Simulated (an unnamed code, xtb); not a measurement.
One start relaxed at several levels (xtb for GFN2-xTB, else the unnamed code in def2-TZVP; the unnamed code runs restricted): SiCl(OH)3, start shape: trigonal monopyramidal, O at the apex.

```xyz
8

Si     0.0353    -0.3772    -0.4022
O      0.6067     0.8340     0.8728
H      0.7798     0.4559     1.7491
O     -0.0623     0.9832    -1.6509
H      0.1877     1.8606    -1.3215
O     -1.4366    -0.7815     0.6416
H     -2.0346    -1.4470     0.2668
Cl     1.9240    -1.5278    -0.1556
```
Charge 0, spin multiplicity 1.

Bonds are judged by distance (1.2 times the sum of covalent radii, 1.32 for bridging hydrogen, 1.5 where pieces are held stiffly; atoms across a flat four-ring of two O, N, S or halogen bridges, and doubly bridged s-block atoms, are not joined).

```csv
level,first stationary point,lowering from it (kcal/mol),final structure,point group,Cl–Si bonds (Å),O–Si bonds (Å),O–H bonds (Å),lowest mode (cm⁻¹),"rough cost (core-s, shared machine)"
GFN2-xTB,minimum,0.0,"same bonds, tetrahedral",C3,2.027,1.615,0.953,170,-
PBE0-D3(BJ),minimum,0.0,"same bonds, tetrahedral",C3,2.059,1.620,0.958,132,700
```
